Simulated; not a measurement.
Reactions of C$_{2}$H$_{8}$OSSi (`[SiH3]OCCS`).

Isolated molecules relaxed with PBE0-D4/def2-TZVP; ΔE leaves out vibrations. CCSD(T)/CBS is the MP2 limit (def2-TZVPP, def2-QZVPP) plus CCSD(T) − MP2 in def2-TZVPP, frozen cores. This one scheme is used for every species, atoms too. No spin–orbit coupling; open shells (•) take unrestricted orbitals. Spin–orbit coupling would lower the free atoms: a little for C, O, S, Si. def2 core potentials past Kr. For Te outer-core shells are correlated without core-valence functions, so the limit isn't a true one: a few kJ/mol of doubt a bond, and 10 to 20 or more in all where bonds break to atoms. Each species was taken in one conformer, which may not be the lowest.

Problem. Order these by ΔE at CCSD(T)/CBS, lowest first. (An estimate is asked.)
A. `[SiH3]OCCS` + H₂ → `CCO[SiH3]` + H₂S
B. `[SiH3]OCCS` + H₂ → `CCS` + silanol
C. `[SiH3]OCCS` + CH₃NH₂ → `CNCS` + `CO[SiH3]`
D. `[SiH3]OCCS` → `[CH2]` (triplet) + `[SiH3]OCS`
E. `[SiH3]OCCS` + H₂O → `OCS` + `CO[SiH3]`
F. `[SiH3]OCCS` → 2 C• + 8 H• + O• + S• + Si•
G. `[SiH3]OCCS` + H₂Te → `[SiH3]OC[TeH]` + CH₃SH

Solution. B (-101.7 kJ/mol), A (-69.1 kJ/mol), G (+7.7 kJ/mol), C (+40.4 kJ/mol), E (+71.9 kJ/mol), D (+445.6 kJ/mol), F (+4603.6 kJ/mol).

Largest T1 diagnostic: 0.012, for Si•.

Wall-clock times of runs on species here (2 to 13 atoms): PBE0-D4/def2-TZVPP single point (16 runs), 0.05 to 4.9 s each; PBE0-D4/def2-TZVP vibrational analysis (15 runs), 0.15 s to 4.7 min each. They ran on 2 to 4 threads of various AMD EPYC, Arm Neoverse and Intel Xeon processors (where recorded). Some hosts were shared, and the program was a development build.
